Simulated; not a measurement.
Species: Sg II. Configuration: [Rn] 5f14 6d3.25 7s1.75 (fractional occupations, a model configuration). Calculated with a radial shooting solver on a logarithmic mesh with Libxc functionals: scalar-relativistic Kohn-Sham, revPBE, spin-polarised, spherical densities, finite nucleus; open shells are filled with parallel spins first (spin-orbit coupling, left out, can overturn this in heavy ions); Fermi nuclear charge, rms radius 5.97 fm (estimated from 0.836 A^(1/3) + 0.57 fm).

Radial electron density D(r) = 4 pi r^2 rho(r):

r (bohr)  D(r) (e/bohr)  spin D(r)
0.002663          118.3   0.000743
0.0031            130.4   0.000759
0.003638          142.2   0.000738
0.004235          151.5   0.000668
0.00497           158.6   0.000529
0.005833          162.0   0.000311
0.00679           161.6  0.0000242
0.007968          157.4  -0.000353
0.009276          150.9  -0.000755
0.01089           143.6   -0.00116
0.01277           138.7   -0.00144
0.01487           139.5   -0.00141
0.01745           148.3  -0.000799
0.02032           164.5   0.000709
0.02384           186.5    0.00386
0.02798           207.0    0.00943
0.03257           217.5     0.0179
0.03822           214.0     0.0309
0.0445            198.7     0.0472
0.05222           179.9     0.0663
0.06128           172.5     0.0819
0.07134           182.9     0.0853
0.08372           204.2     0.0687
0.09825           215.5     0.0318
0.1144            202.3   -0.00631
0.1342            170.0    -0.0190
0.1563            145.9     0.0160
0.1834            146.3     0.0868
0.2152            161.6      0.133
0.2505            161.3      0.106
0.294             131.7     0.0287
0.3422            92.75    0.00600
0.4016            66.98      0.106
0.4713            62.48      0.257
0.5487            63.73      0.285
0.6439            58.04      0.127
0.7496            46.51    -0.0519
0.8796            34.22   -0.00914
1.032             24.85      0.400
1.202             18.09       1.02
1.41              12.32       1.64
1.642             8.093       1.97
1.927             5.083       1.94
2.261             3.260       1.61
2.632             2.159       1.16
3.089             1.317      0.691
3.596            0.7237      0.348
4.22             0.3207      0.135
4.952            0.1149     0.0412
5.765           0.03430     0.0103
6.765          0.007063    0.00167
7.875          0.001116   0.000194
9.242         0.0001065  0.0000115

D(r) has 5 maxima, at r = 0.00617, 0.0342, 0.0982, 0.233, 0.536 bohr, and minima at 0.0136, 0.0603, 0.168, 0.456 bohr, inside which lie 1.80, 10.60, 30.23, 63.06 electrons.

Time and hardware: the calculation behind this took 0.5 s of wall time on one thread (processor not recorded).
